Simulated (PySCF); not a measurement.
PySCF input for Al(OH)3(PH3) (AlH₆O₃P), SMILES P.[OH][Al]([OH])[OH] (of its parts, which are bonded in the computed structure), neutral, multiplicity 1, PBE/pcSseg-1. Geometry: PBE0-D3(BJ)/def2-SVP. The structure was generated by enumeration; whether it is a known compound was not checked. The values are those of a single conformer.

```python
import numpy as np
from pyscf import gto, scf, dft
from pyscf.prop.nmr import rks as nmr

mol = gto.M(
    atom='''
    Al    0.00000000   -0.00000000    0.70120363
    O     1.64351379   -0.45149284    0.92358456
    H     1.87273087   -1.30879450    1.28548376
    O    -1.21276116   -1.19757827    0.92358456
    H    -2.06981473   -0.96743525    1.28548375
    O    -0.43075262    1.64907112    0.92358455
    H     0.19708385    2.27622977    1.28548375
    P    -0.00000000   -0.00000000   -1.83746550
    H     0.22957506   -1.21797413   -2.52538177
    H     0.94000902    0.80780490   -2.52538177
    H    -1.16958406    0.41016923   -2.52538178
    ''',
    basis='pcSseg-1',
    charge=0,
    spin=0,
    max_memory=1600,
    verbose=3,
)
mf = dft.RKS(mol, xc='pbe')
mf.grids.level = 3
mf.conv_tol = 1e-10
mf.max_cycle = 100
mf.kernel()
n = nmr.NMR(mf)
n.verbose = 2
n.max_cycle_cphf = 60
sigma = n.kernel()
print('atom   isotropic/ppm   span/ppm')
for i, s in enumerate(sigma):
    w = np.linalg.eigvalsh((s + s.T) / 2)
    print(f'{mol.atom_symbol(i):2s}{i + 1:3d} {w.mean():14.3f} {w[2] - w[0]:11.3f}')
```

It prints:

```
converged SCF energy = -812.650996490861
atom   isotropic/ppm   span/ppm
Al  1        467.250     102.393
O   2        298.314      77.450
H   3         30.276      20.670
O   4        298.315      77.451
H   5         30.276      20.670
O   6        298.316      77.451
H   7         30.275      20.670
P   8        530.098      34.790
H   9         28.232      10.888
H  10         28.232      10.888
H  11         28.232      10.888
```

The run converged.
